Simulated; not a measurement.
Sg2+, 104 electrons, occupied as [Rn] 5f14 6d2.25 7s1.75 (fractional occupations, a model configuration).

Method: scalar-relativistic Kohn-Sham, PBE, spin-unpolarised, spherical densities, finite nucleus; Fermi nuclear charge, rms radius 5.97 fm (estimated from 0.836 A^(1/3) + 0.57 fm); computed with a radial shooting solver on a logarithmic mesh with Libxc functionals.

Energy parts (eV):
total: -1100795.75
kinetic: 1394544.55
electron-nucleus: -2875908.15
Hartree: 397263.19
exchange-correlation: -16695.35

Orbitals (lengths in bohr, moments of r in powers of bohr; <r^-3> diverges for s and p1/2; r(max) is where P^2 peaks):
[
 {"orbital": "1s", "occ.": "2", "eigenvalue (eV)": "-165720.3", "<r>": "0.01087", "<r^-3>": "-", "r(max)": "0.006076"},
 {"orbital": "2s", "occ.": "2", "eigenvalue (eV)": "-32864.46", "<r>": "0.04558", "<r^-3>": "-", "r(max)": "0.03813"},
 {"orbital": "2p", "occ.": "6", "eigenvalue (eV)": "-25622.13", "<r>": "0.04466", "<r^-3>": "89220", "r(max)": "0.03432"},
 {"orbital": "3s", "occ.": "2", "eigenvalue (eV)": "-8677.956", "<r>": "0.1184", "<r^-3>": "-", "r(max)": "0.1094"},
 {"orbital": "3p", "occ.": "6", "eigenvalue (eV)": "-6727.696", "<r>": "0.1263", "<r^-3>": "22920", "r(max)": "0.1161"},
 {"orbital": "3d", "occ.": "10", "eigenvalue (eV)": "-5399.511", "<r>": "0.1159", "<r^-3>": "2179", "r(max)": "0.09577"},
 {"orbital": "4s", "occ.": "2", "eigenvalue (eV)": "-2407.991", "<r>": "0.2530", "<r^-3>": "-", "r(max)": "0.2424"},
 {"orbital": "4p", "occ.": "6", "eigenvalue (eV)": "-1775.159", "<r>": "0.2796", "<r^-3>": "6482", "r(max)": "0.2667"},
 {"orbital": "4d", "occ.": "10", "eigenvalue (eV)": "-1268.974", "<r>": "0.2886", "<r^-3>": "576.2", "r(max)": "0.2692"},
 {"orbital": "4f", "occ.": "14", "eigenvalue (eV)": "-777.5158", "<r>": "0.2762", "<r^-3>": "134.5", "r(max)": "0.2283"},
 {"orbital": "5s", "occ.": "2", "eigenvalue (eV)": "-598.4586", "<r>": "0.5059", "<r^-3>": "-", "r(max)": "0.4875"},
 {"orbital": "5p", "occ.": "6", "eigenvalue (eV)": "-391.7339", "<r>": "0.5794", "<r^-3>": "1761", "r(max)": "0.5516"},
 {"orbital": "5d", "occ.": "10", "eigenvalue (eV)": "-212.9790", "<r>": "0.6616", "<r^-3>": "134.5", "r(max)": "0.6104"},
 {"orbital": "5f", "occ.": "14", "eigenvalue (eV)": "-49.3880", "<r>": "0.8598", "<r^-3>": "19.80", "r(max)": "0.7031"},
 {"orbital": "6s", "occ.": "2", "eigenvalue (eV)": "-110.1952", "<r>": "1.079", "<r^-3>": "-", "r(max)": "0.9975"},
 {"orbital": "6p", "occ.": "6", "eigenvalue (eV)": "-59.6355", "<r>": "1.358", "<r^-3>": "298.1", "r(max)": "1.215"},
 {"orbital": "6d", "occ.": "2.25", "eigenvalue (eV)": "-21.0644", "<r>": "2.030", "<r^-3>": "11.62", "r(max)": "1.666"},
 {"orbital": "7s", "occ.": "1.75", "eigenvalue (eV)": "-22.3797", "<r>": "2.637", "<r^-3>": "-", "r(max)": "2.367"}
]

The highest occupied level is 6d at -21.064 eV. The density falls to 0.001 e/bohr^3 at r = 4.16 bohr. The electron density at the nucleus is 2.341e+07 e/bohr^3 (large components only).

The calculation behind this took 0.18 s (wall time) on one thread (processor not recorded).
